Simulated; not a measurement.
Dispersion coefficients C6 (hartree bohr^6) between ground-configuration atoms and ions, from the Casimir-Polder integral (3/pi) of alpha_A(iw) alpha_B(iw). All-electron calculation, non-relativistic Kohn-Sham, LB94 model potential, spin-polarised, spherical densities, point nucleus; open shells are filled with parallel spins first (spin-orbit coupling, left out, can overturn this in heavy ions). Program: a radial shooting solver on a logarithmic mesh with Libxc functionals. Response by self-consistent Sternheimer equations with the Hartree and adiabatic LDA kernel.

C6,Zn2+,Sb2+,Xe+,In+,Sr,Te,Sb+,K+
Zn2+,6.599,,,,,,,
Sb2+,22.61,92.47,,,,,,
Xe+,29.71,120.4,157.5,,,,,
In+,27.20,115.4,149.2,146.0,,,,
Sr,71.54,364.8,457.0,491.4,2173,,,
Te,43.20,190.0,245.6,241.2,822.3,401.1,,
Sb+,31.37,133.8,173.5,168.7,556.9,279.4,195.5,
K+,12.38,46.48,61.34,56.56,158.5,91.84,65.76,24.81

Static polarisabilities (bohr^3): Zn2+ ([Ar] 3d10) 2.484, Sb2+ ([Kr] 4d10 5s2 5p1) 15.20, Xe+ ([Kr] 4d10 5s2 5p5) 18.18, In+ ([Kr] 4d10 5s2) 22.38, Sr ([Kr] 5s2) 151.9, Te ([Kr] 4d10 5s2 5p4) 37.24, Sb+ ([Kr] 4d10 5s2 5p2) 24.28, K+ ([Ar]) 5.745. The combination rule 2 Ca Cb / ((alpha_b/alpha_a) Ca + (alpha_a/alpha_b) Cb) gives 12.60 for Zn2+-K+, against 12.38 from the integral.

Time and hardware: 8 timed runs behind this took 0.87 to 2.7 s of wall time each (median 2.3 s), on one thread (processor not recorded).
